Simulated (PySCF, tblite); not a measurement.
Isomers of C6H4ClFO2S. Computed with GFN2-xTB (tblite): harmonic, unscaled wavenumbers at the GFN2-xTB geometry, gas phase. This tight-binding method is rough: wavenumbers can miss measured ones by several per cent, in bad cases by 10 to 20. One conformer each.

Electronic energies: PBE0/pcSseg-1 single points on the GFN2-xTB geometries (PySCF, gas phase).

```csv
SMILES,"electronic energy, lowest = 0 (kcal/mol)"
O=S(=O)(Cl)c1ccc(F)cc1,0.0
O=S(=O)(Cl)c1ccccc1F,4.4
O=S(=O)(Cl)c1cccc(F)c1,1.1
```

**Question.** How do GFN2-xTB zero-point energies change the relative energies?

**Answer.** 
| SMILES | ZPE (kcal/mol) | of it from modes above 1550 cm⁻¹ | electronic (kcal/mol) | with ZPE, lowest = 0 (kcal/mol) | lowest mode (cm⁻¹) | rings |
| --- | --- | --- | --- | --- | --- | --- |
| O=S(=O)(Cl)c1ccc(F)cc1 | 56.4 | 22.4 | 0.0 | 0.0 | 29 | 1 |
| O=S(=O)(Cl)c1cccc(F)c1 | 56.4 | 22.4 | 1.1 | 1.1 | 26 | 1 |
| O=S(=O)(Cl)c1ccccc1F | 56.5 | 22.3 | 4.4 | 4.6 | 38 | 1 |

The zero-point energies span 0.1 kcal/mol, from `O=S(=O)(Cl)c1cccc(F)c1` to `O=S(=O)(Cl)c1ccccc1F`. The order is unchanged.

**Question.** And how do the electronic energies of GFN2-xTB itself compare?

**Answer.** `O=S(=O)(Cl)c1ccc(F)cc1` 0.0; `O=S(=O)(Cl)c1cccc(F)c1` 0.5; `O=S(=O)(Cl)c1ccccc1F` 2.4 kcal/mol, lowest = 0. Against the energies above, taken from the same isomer `O=S(=O)(Cl)c1ccc(F)cc1`, the largest difference is 2.0 kcal/mol.

**Question.** What do entropy and thermal enthalpy add at 298.15 K and 1 bar (rigid rotor, harmonic oscillator, one conformer each)?

**Answer.** 
```json
{"SMILES": "O=S(=O)(Cl)c1ccc(F)cc1", "point group": "Cs", "symmetry number": "1", "S (cal/(mol K))": "102.5", "H − H(0) (kcal/mol)": "7.00", "ZPE + H − H(0) − TS (kcal/mol)": "32.8"}
{"SMILES": "O=S(=O)(Cl)c1cccc(F)c1", "point group": "C1", "symmetry number": "1", "S (cal/(mol K))": "102.4", "H − H(0) (kcal/mol)": "7.00", "ZPE + H − H(0) − TS (kcal/mol)": "32.9"}
{"SMILES": "O=S(=O)(Cl)c1ccccc1F", "point group": "C1", "symmetry number": "1", "S (cal/(mol K))": "101.2", "H − H(0) (kcal/mol)": "6.98", "ZPE + H − H(0) − TS (kcal/mol)": "33.3"}
```

Wall-clock times with 15 atoms in the input, where recorded: PBE0/pcSseg-1 NMR shielding in PySCF (3 runs), 35 to 79 s each. They ran on one thread of Arm Neoverse N1 or Arm Neoverse V2 (where recorded). Some hosts were shared with other jobs, which can slow a run.
